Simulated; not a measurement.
Db+, configuration [Rn] 5f14 6d2 7s2.

All-electron calculation, scalar-relativistic Kohn-Sham, exchange-only PBE, spin-polarised, spherical densities, finite nucleus; open shells are filled with parallel spins first (spin-orbit coupling, left out, can overturn this in heavy ions); Fermi nuclear charge, rms radius 5.96 fm (estimated from 0.836 A^(1/3) + 0.57 fm). Program: a radial shooting solver on a logarithmic mesh with Libxc functionals.

Energy parts (Ry):
total: -78882.4994
kinetic: 99298.8497
electron-nucleus: -205616.4263
Hartree: 28627.5388
exchange: -1192.4616

Orbitals (lengths in bohr, moments of r in powers of bohr; <r^-3> diverges for s and p1/2):
| orbital | occ. | eigenvalue (Ry) | <r^-3> | <r> | <1/r> |
|---|---|---|---|---|---|
| 1s down | 1 | -11880.18 | - | 0.01105 | 159.7 |
| 1s up | 1 | -11880.18 | - | 0.01105 | 159.7 |
| 2s up | 1 | -2345.150 | - | 0.04635 | 37.73 |
| 2s down | 1 | -2345.147 | - | 0.04635 | 37.73 |
| 2p up | 3 | -1838.283 | 85360 | 0.04520 | 28.72 |
| 2p down | 3 | -1838.281 | 85360 | 0.04520 | 28.72 |
| 3s up | 1 | -616.7939 | - | 0.1202 | 13.66 |
| 3s down | 1 | -616.7935 | - | 0.1202 | 13.66 |
| 3p up | 3 | -480.0650 | 21840 | 0.1279 | 11.20 |
| 3p down | 3 | -480.0646 | 21840 | 0.1279 | 11.20 |
| 3d up | 5 | -385.2148 | 2102 | 0.1173 | 10.19 |
| 3d down | 5 | -385.2135 | 2102 | 0.1173 | 10.19 |
| 4s up | 1 | -169.4993 | - | 0.2572 | 5.990 |
| 4s down | 1 | -169.4974 | - | 0.2572 | 5.990 |
| 4p up | 3 | -125.1111 | 6148 | 0.2835 | 5.039 |
| 4p down | 3 | -125.1095 | 6148 | 0.2835 | 5.039 |
| 4d up | 5 | -88.96279 | 552.6 | 0.2927 | 4.531 |
| 4d down | 5 | -88.96075 | 552.6 | 0.2927 | 4.531 |
| 4f up | 7 | -53.61177 | 128.8 | 0.2806 | 4.186 |
| 4f down | 7 | -53.60998 | 128.8 | 0.2806 | 4.186 |
| 5s up | 1 | -41.03029 | - | 0.5154 | 2.804 |
| 5s down | 1 | -41.02582 | - | 0.5154 | 2.804 |
| 5p up | 3 | -26.56716 | 1657 | 0.5894 | 2.346 |
| 5p down | 3 | -26.56368 | 1657 | 0.5894 | 2.346 |
| 5d up | 5 | -13.86786 | 127.3 | 0.6747 | 1.982 |
| 5d down | 5 | -13.86449 | 127.4 | 0.6746 | 1.983 |
| 6s up | 1 | -6.72825 | - | 1.112 | 1.206 |
| 6s down | 1 | -6.69548 | - | 1.108 | 1.210 |
| 6p up | 3 | -3.29534 | 263.8 | 1.414 | 0.9171 |
| 6p down | 3 | -3.22530 | 269.4 | 1.405 | 0.9246 |
| 5f up | 7 | -2.28348 | 17.95 | 0.9014 | 1.462 |
| 5f down | 7 | -2.26639 | 18.09 | 0.8959 | 1.468 |
| 7s up | 1 | -0.96456 | - | 2.909 | 0.4320 |
| 7s down | 1 | -0.87055 | - | 2.989 | 0.4203 |
| 6d up | 2 | -0.75838 | 8.498 | 2.307 | 0.5544 |
| 6d down | 0 | -0.65540 | 8.441 | 2.356 | 0.5486 |
| 7p up | 0 | -0.47369 | 23.11 | 4.208 | 0.2946 |
| 7p down | 0 | -0.42474 | 19.04 | 4.430 | 0.2775 |

The highest occupied level is 6d up at -10.318 eV. Spin moment in Bohr magnetons: 2. The electron density at the nucleus is 2.137e+07 e/bohr^3 (large components only). The spin density at the nucleus is -2.80 e/bohr^3 (1s 0.09, 2s -2.12, 3s 0.93, 4s 1.03, 5s 0.95, 6s -55.59, 7s 51.92). The density falls to 0.001 e/bohr^3 at r = 4.56 bohr. For comparison, the ionisation energy in NIST's Atomic Spectra Database is 14 eV (theoretical). In exact Kohn-Sham theory the highest level is minus the ionisation energy, but local and semilocal functionals leave it too shallow, through self-interaction and a potential that decays too fast; potentials with the right tail come closer.

Cost: the run behind this took 0.37 s (wall time) on one thread (processor not recorded).
